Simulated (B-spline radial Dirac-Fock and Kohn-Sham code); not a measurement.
Binding energies of Po in different valence configurations

Calculated with an atomic code on a B-spline grid, using Dirac-Fock energy differences between relaxed states, corrected for Breit and QED terms. Correlation and solid-state effects are left out.

Reference: the tabulated ground configuration [Xe] 4f14 5d10 6s2 6p4, with 2p1/2 16245.5 eV, 2p3/2 13817.4 eV, 4s 1002.7 eV, 4p3/2 728.5 eV, 4d5/2 481.2 eV, 5p1/2 141.1 eV, Kα1 79284.7 eV, Kβ1 89796.0 eV, Lα1 11129.1 eV, Lβ2 13336.2 eV.

Shifts from the reference in eV.

```
         configuration  average energy  2p1/2  2p3/2     4s  4p3/2  4d5/2  5p1/2    Kα1    Kβ1    Lα1    Lβ2
[Xe] 4f14 5d10 6s1 6p5          +12.32  +1.97  +1.97  +1.84  +1.99  +1.98  +1.94  -0.02  -0.03  -0.01  -0.01
```
